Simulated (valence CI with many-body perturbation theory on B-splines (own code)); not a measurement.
Values are calculated unless marked as measured or tabulated.
**Mt⁷⁵⁺: magnetic and hyperfine properties of the levels**

Level of theory: valence CI with perturbative core correlation (CI+MBPT): six valence electrons over a frozen Dirac-Fock core [Ar] 3d10, radial functions for each j: 9 s, 9 p, 8 d, 6 f, 3 g, 1 h, with the one-electron correlation potential Σ1, the two-electron term Σ2, the three-electron term Σ3, Breit, model QED; selected CI, second order for the rest, scaled by the run's own slope (own B-spline code, finite nucleus).

The last digits are not significant, and no measured levels were compared; by estimate large intervals hold to a few tenths of a per cent, small ones and those within an open d or f shell to about a per cent. Among the levels kept, up to 890 cm⁻¹ of a level comes from second order outside the variational space, and about a tenth of that is noise between levels of different J, which matters for small intervals.

A/g_I is the dipole constant over the nuclear g factor μ/I (μ in nuclear magnetons, uniformly magnetised nucleus), B/Q the quadrupole constant per barn. Both hold the static response of the core; the bare values leave it out. Large factors of s and p1/2 electrons are usually good to 5 to 10 %; those of open d and f shells near neutrality can be off by tens of per cent, and small factors of p3/2, d and f electrons come from cancelling terms and can be off by a factor of two or in sign, in half-filled shells by more. B is blank for J = 1/2, where it vanishes, and for nearly pure S terms. Energies count from the lowest level. Levels with J = 0 are left out.

Levels are named by their leading jj configuration (3d3/2^4 stands for four electrons in 3d with j = 3/2), which in mixed levels can hold well under half, so a name can repeat and another be missing. Letters in brackets count levels of one name in rising energy.

| Level | E (eV) | g | A/g_I (MHz) | A/g_I bare | B/Q (MHz/b) | B/Q bare |
| --- | --- | --- | --- | --- | --- | --- |
| (4s^2 4p1/2^2 4p3/2^2) J=2 | 0.0 | 1.324 | 264000 | 254000 | 23500 | 23000 |
| (4s^2 4p1/2^2 4p3/2 4d3/2) J=2 | 286.5 | 1.045 | 203000 | 198000 | -6410 | -6240 |
| (4s^2 4p1/2^2 4p3/2 4d3/2) J=1 | 293.6 | 1.076 | 199000 | 194000 | -291000 | -285000 |
| (4s^2 4p1/2^2 4p3/2 4d3/2) J=3 | 293.8 | 1.066 | 202000 | 197000 | 717000 | 703000 |
| (4s^2 4p1/2^2 4p3/2 4d5/2) J=4 | 436.1 | 1.241 | 129000 | 126000 | 706000 | 691000 |
| (4s^2 4p1/2^2 4p3/2 4d5/2) J=2 | 444.8 | 1.214 | 70700 | 70400 | -410000 | -401000 |
| (4s^2 4p1/2^2 4p3/2 4d5/2) J=3 | 461.6 | 1.215 | 113000 | 110000 | -65600 | -64000 |
| (4s^2 4p1/2^2 4p3/2 4d5/2) J=1 | 468.7 | 1.068 | -113000 | -104000 | 88900 | 87000 |
| (4s^2 4p1/2^2 4d3/2^2) J=2 | 578.8 | 0.773 | 142000 | 143000 | 1070 | 1030 |
| (4s^2 4p1/2^2 4d3/2 4d5/2) J=3 | 733.8 | 1.065 | 77900 | 78600 | 9660 | 8930 |
| (4s^2 4p1/2^2 4d3/2 4d5/2) J=4 | 736.7 | 1.033 | 91400 | 91600 | 304000 | 297000 |
| (4s^2 4p1/2^2 4d3/2 4d5/2) J=2 | 741.1 | 1.130 | 59600 | 60400 | -84900 | -84100 |
| (4s^2 4p1/2^2 4d3/2 4d5/2) J=1 | 746.4 | 1.496 | -18000 | -17500 | 37400 | 36700 |
| (4s^2 4p1/2^2 4p3/2 4f5/2) J=3 | 761.2 | 0.983 | 92200 | 91800 | -127000 | -126000 |
| (4s^2 4p1/2^2 4p3/2 4f5/2) J=2 | 765.3 | 0.928 | 103000 | 104000 | -402000 | -393000 |
| (4s^2 4p1/2^2 4p3/2 4f5/2) J=1 | 769.0 | 0.497 | -170000 | -156000 | 59300 | 57100 |
| (4s^2 4p1/2^2 4p3/2 4f5/2) J=4 | 776.9 | 1.059 | 108000 | 108000 | 476000 | 464000 |
| (4s^2 4p1/2 4p3/2^3) J=1 | 798.3 | 1.474 | -1410000 | -1380000 | -306000 | -299000 |
| (4s^2 4p1/2 4p3/2^3) J=2 | 806.1 | 1.141 | 1900000 | 1850000 | -642000 | -628000 |
| (4s^2 4p1/2^2 4p3/2 4f7/2) J=5 | 812.5 | 1.191 | 90000 | 88000 | 624000 | 604000 |
| (4s^2 4p1/2^2 4p3/2 4f7/2) J=3 | 812.9 | 1.141 | 16600 | 18400 | -492000 | -484000 |
| (4s^2 4p1/2^2 4p3/2 4f7/2) J=4 | 814.8 | 1.152 | 66800 | 66000 | -160000 | -161000 |
| (4s^2 4p1/2^2 4p3/2 4f7/2) J=2 | 826.4 | 1.040 | -103000 | -95700 | 176000 | 168000 |
| (4s^2 4p1/2^2 4d5/2^2) J=4 | 902.9 | 1.177 | 51800 | 52400 | 77600 | 75800 |
| (4s^2 4p1/2^2 4d5/2^2) J=2 | 907.0 | 1.188 | 48200 | 48900 | -49500 | -48500 |
| (4s 4p1/2^2 4p3/2^3) J=2 | 1008.7 | 1.478 | 4220000 | 4110000 | -608000 | -595000 |
| (4s 4p1/2^2 4p3/2^3) J=1 | 1029.8 | 1.172 | -3480000 | -3400000 | -272000 | -266000 |
| (4s^2 4p1/2^2 4d3/2 4f5/2) J=4 | 1040.7 | 0.824 | 79300 | 81800 | 133000 | 128000 |
| (4s^2 4p1/2^2 4d3/2 4f5/2) J=2 | 1046.9 | 0.825 | 61700 | 64500 | -79200 | -79300 |
| (4s^2 4p1/2^2 4d3/2 4f5/2) J=3 | 1059.0 | 0.823 | 93900 | 95800 | -20700 | -22400 |
| (4s^2 4p1/2^2 4d3/2 4f5/2) J=1 | 1069.5 | 0.883 | 59200 | 61900 | 14500 | 13400 |
| (4s^2 4p1/2 4p3/2^2 4d3/2) J=2 [a] | 1076.4 | 1.025 | 943000 | 921000 | -304000 | -297000 |
| (4s^2 4p1/2 4p3/2^2 4d3/2) J=1 | 1077.0 | 1.019 | 609000 | 595000 | -70800 | -69800 |
| (4s^2 4p1/2 4p3/2^2 4d3/2) J=3 [a] | 1083.6 | 1.050 | 834000 | 814000 | 33800 | 33600 |
| (4s^2 4p1/2 4p3/2^2 4d3/2) J=4 | 1088.7 | 1.036 | 1060000 | 1030000 | 120000 | 119000 |

Run time: the run behind this took 12 min of wall time on one thread of Intel Xeon at 2.3 GHz. The host was shared with other jobs, which can slow a run.
